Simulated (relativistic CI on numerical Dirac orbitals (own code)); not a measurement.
Calculated levels, Mc²⁴⁺

Computed by Dirac-Coulomb-Breit CI, orbitals from a KLI potential per configuration, model QED (radiative potential, 1s self-energy scaled to tabulated hydrogen-like ionisation energies up to Z = 110 and extrapolated), unscaled Slater integrals (own radial code, finite nucleus).

Configuration list (outside the closed core [Xe] 4f14 5d10 6p6): 5f5 6s2, 5f7, 5f6 6s, 5f6 7s, 5f4 6s2 7s, 5f5 6s 7s, 5f3 6s2 7s2. Levels of other configurations are missing.

The lowest level is 5f5 6s2 4G°_5/2, with 36 % of that term; Hund's rules for 5f5 6s2 give 6H° with J = 5/2, of which the calculation keeps J, while another term leads.

```csv
No.,Configuration,Term,J,E (cm⁻¹),%,Next component (%),Landé g
1,5f5 6s2,4G°,5/2,0.0,36,20 6H°,0.730
2,5f5 6s2,6H°,7/2,59185.7,44,36 4G°,0.964
3,5f5 6s2,6H°,5/2,65044.6,32,15 4D°,0.915
4,5f5 6s2,4F°,3/2,68508.2,37,33 6F°,0.845
5,5f5 6s2,6F°,1/2,75898.7,41,34 4D°,-0.120
6,5f5 6s2,6H°,9/2,82609.4,30,18 2H°,1.010
7,5f5 6s2,2L°,15/2,82792.3,28,22 2K°,0.994
8,5f5 6s2,4I°,11/2,89448.4,22,18 4K°,1.008
9,5f5 6s2,4L°,13/2,92829.6,21,20 2K°,1.001
10,5f5 6s2,6F°,7/2,95621.6,23,17 4F°,1.103
11,5f5 6s2,4G°,9/2,107008.3,17,17 2G°,1.110
12,5f5 6s2,4P°,5/2,115032.6,20,16 2D°,1.292
13,5f5 6s2,4G°,11/2,120048.0,26,22 2H°,1.137
14,5f5 6s2,4P°,3/2,125823.1,27,19 6P°,1.552
15,5f5 6s2,6H°,9/2,135975.1,29,22 4I°,1.014
16,5f5 6s2,6F°,5/2,138108.8,32,24 6H°,0.910
17,5f5 6s2,4F°,3/2,143287.7,49,33 6F°,0.747
18,5f5 6s2,4M°,15/2,143953.1,35,31 4I°,1.067
19,5f5 6s2,6H°,11/2,144251.9,41,29 4K°,1.038
20,5f5 6s2,2P°,1/2,146538.3,54,40 6F°,0.236
21,5f5 6s2,2G°,7/2,147182.4,25,20 6F°,1.019
22,5f5 6s2,6H°,13/2,147847.5,33,33 4L°,1.053
23,5f5 6s2,4M°,17/2,152536.4,54,19 4L°,1.019
24,5f5 6s2,4G°,7/2,156850.5,37,11 4H°,1.014
25,5f5 6s2,2D°,5/2,158593.3,19,15 2F°,1.123
26,5f5 6s2,6F°,9/2,160571.2,30,24 4I°,1.075
27,5f5 6s2,4D°,7/2,163185.6,29,24 6P°,1.313
28,5f5 6s2,4H°,9/2,164409.5,32,25 4G°,1.038
29,5f5 6s2,4L°,15/2,164473.1,49,22 4K°,1.005
30,5f5 6s2,4P°,3/2,165473.2,36,18 6P°,1.528
31,5f5 6s2,2N°,19/2,167012.1,35,32 4M°,1.033
32,5f5 6s2,4I°,11/2,168376.2,23,23 4H°,1.044
33,5f5 6s2,2N°,21/2,168787.2,46,32 2O°,1.037
34,5f5 6s2,4K°,13/2,169904.1,43,25 2K°,0.999
35,5f5 6s2,2M°,17/2,170321.1,50,28 2L°,1.003
36,5f5 6s2,2K°,13/2,171977.3,32,26 4I°,1.029
37,5f6 6s,6D,1/2,172759.4,36,32 4P,2.691
38,5f5 6s2,4G°,5/2,175318.9,38,31 4F°,0.855
39,5f5 6s2,6F°,11/2,175450.9,26,24 2I°,1.095
40,5f5 6s2,4F°,9/2,175578.5,23,20 2G°,1.062
41,5f5 6s2,4G°,5/2,183234.4,38,25 6P°,1.124
42,5f5 6s2,2K°,15/2,183672.5,39,24 4I°,1.075
43,5f5 6s2,4D°,7/2,183830.9,23,20 4F°,1.110
44,5f5 6s2,2H°,11/2,188030.9,39,21 2I°,1.006
45,5f5 6s2,2D°,3/2,189027.2,27,18 4F°,1.279
46,5f5 6s2,4H°,7/2,189780.4,28,24 2G°,0.946
47,5f5 6s2,2H°,11/2,194174.7,31,24 4H°,1.064
48,5f5 6s2,4F°,9/2,194191.7,25,22 2G°,1.044
49,5f5 6s2,2D°,5/2,195197.4,35,31 4F°,1.194
50,5f5 6s2,4G°,7/2,195332.5,30,22 2F°,1.124
51,5f5 6s2,2I°,13/2,198226.7,30,22 4H°,1.051
52,5f5 6s2,4D°,3/2,207657.7,35,22 4F°,1.117
53,5f5 6s2,4P°,1/2,207809.7,52,34 4D°,1.476
54,5f5 6s2,6H°,13/2,210970.6,30,15 2I°,1.101
55,5f5 6s2,4G°,9/2,210991.2,22,20 2H°,1.030
56,5f5 6s2,6P°,7/2,212331.1,34,20 2G°,1.214
57,5f5 6s2,4I°,11/2,213428.1,28,20 6H°,1.076
58,5f5 6s2,6H°,15/2,215689.0,37,22 4M°,1.098
59,5f5 6s2,4K°,17/2,221328.0,52,20 2L°,1.090
60,5f6 6s,6D,3/2,223120.2,46,33 8F,1.833
61,5f5 6s2,4G°,5/2,223775.5,36,32 4F°,0.888
62,5f5 6s2,4H°,7/2,225146.2,31,23 6F°,1.028
63,5f5 6s2,2K°,13/2,225421.7,22,18 4I°,1.055
64,5f5 6s2,4H°,11/2,226239.9,20,18 2H°,1.081
65,5f5 6s2,2G°,9/2,226292.5,30,18 4H°,1.054
66,5f5 6s2,4G°,9/2,230947.2,25,18 4H°,1.088
67,5f5 6s2,4K°,15/2,231199.1,43,18 2K°,1.072
68,5f5 6s2,4M°,19/2,232369.5,59,26 2M°,1.043
69,5f5 6s2,4K°,17/2,233550.7,33,19 4M°,1.062
70,5f5 6s2,4D°,3/2,234034.6,33,17 6F°,1.112
```

Energies count from the lowest computed level; ° marks odd parity.

The mean weight of the leading LS term, summed over parents, in these 70 levels is 34 %, and that of the leading jj configuration (from the same eigenvectors) 84 %, so jj coupling describes them better and the LS labels are nominal.

At this charge transitions that keep the count of f electrons are usually good to a few per cent. Terms inside the open d or f shell come out 10 to 20 % too wide with unscaled integrals. Levels that differ in their count of f electrons can be misplaced by several ten thousand cm⁻¹, since the correlation energy of f electrons is missing or only estimated; rates across such gaps can be off by orders of magnitude.

LS names give the leading component of a level, which can be under half, so a name can repeat, a term be missing and a line seem to break the LS rules.

The run behind this took 2.7 s of wall time on one thread (processor not recorded).
